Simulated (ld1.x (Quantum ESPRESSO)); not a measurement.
## Building the PAW potential for Te (Z = 52) (LDA (PZ), scalar-relativistic).

Input for ld1.x (Quantum ESPRESSO) 7.5:

```
&input
   title='Te', zed=52., rel=1, dft='PZ', iswitch=3,
   config='[Kr] 4d10 5s2 5p3 5d-2',
   nld=3, rlderiv=2.85, eminld=-4.0, emaxld=5.0, deld=0.02
 /
 &inputp
   pseudotype=3, lpaw=.true., tm=.true., lloc=-1, rcloc=1.20,
   nlcc=.true.,
   which_augfun='BESSEL', rmatch_augfun=1.15,
   file_pseudopw='Te.UPF', file_wfcaegen='ae.wfc', file_wfcncgen='nc.wfc', file_beta='beta', file_chi='chi', file_wfcusgen='us.wfc'
 /
5
5S  1  0   2.00   0.00  1.25  1.50  0.0
5S  1  0   0.00  -1.25  1.25  1.50  0.0
5P  2  1   3.00   0.00  1.95  2.45  0.0
5P  2  1   0.00  -0.45  1.95  2.45  0.0
5D  3  2  -2.00  -0.10  2.25  2.60  0.0
 &test
   configts(1)='5s2 5p3'
 /
```

Command:

```bash
ld1.x < Te.in > Te.out
```

Output (shortened: banner, matrices, multipoles, cross overlaps and the repeated all-electron block are left out):

```
[... start of the log left out ...]
     s(4P/4P) =  1.000000  <r> =   0.8212  <r2> =    0.7696  r(max) =   0.7399
     s(3D/3D) =  1.000000  <r> =   0.2970  <r2> =    0.1045  r(max) =   0.2372
     s(4D/4D) =  1.000000  <r> =   0.9716  <r2> =    1.1102  r(max) =   0.8076
     s(5S/5S) =  1.000000  <r> =   2.0243  <r2> =    4.6309  r(max) =   1.7749
     s(5P/5P) =  1.000000  <r> =   2.4727  <r2> =    6.9730  r(max) =   2.0881

     ------------------------ End of All-electron run ------------------------

     --------------------- Generating PAW atomic setup --------------------

      Generating local potential from pseudized AE potential:
      Matching radius rcloc =   1.2000

      Local pseudo, rcloc= 1.190 Estimated cut-off energy=    17.34 Ry

      Computing core charge for nlcc:

       r > 1.51 : true rho core
       r < 1.51 : rho core = a sin(br)/r    a=   6.02  b=   1.79

      Integrated core pseudo-charge :   6.48
      Wfc-us  5S rcutus= 1.490  Estimated cut-off energy=    53.70 Ry
      Wfc-us  5S rcutus= 1.490  Estimated cut-off energy=    18.62 Ry
      Wfc-us  5P rcutus= 2.457  Estimated cut-off energy=    12.86 Ry
      Wfc-us  5P rcutus= 2.457  Estimated cut-off energy=    14.21 Ry
      Wfc-us  5D rcutus= 2.582  Estimated cut-off energy=    16.20 Ry

     Required augmentation: BESSEL   radius:    1.150000
     Suggested rho cutoff for augmentation:  73.74 Ry

 %%%%%%%%%%%%%%%%%%%%%%%%%%%%%%%%%%%%%%%%%%%%%%%%%%%%%%%%%%%%%%%%%%%%%%%%%%%%%%
     Error in routine new_paw_hamiltonian (1):
     negative rho
 %%%%%%%%%%%%%%%%%%%%%%%%%%%%%%%%%%%%%%%%%%%%%%%%%%%%%%%%%%%%%%%%%%%%%%%%%%%%%%

     stopping ...
```

The run stopped because the spherical valence density built from the smooth waves and the augmentation charge turned negative at some radius.

The run took about 0.2 s on one core of a shared server CPU.
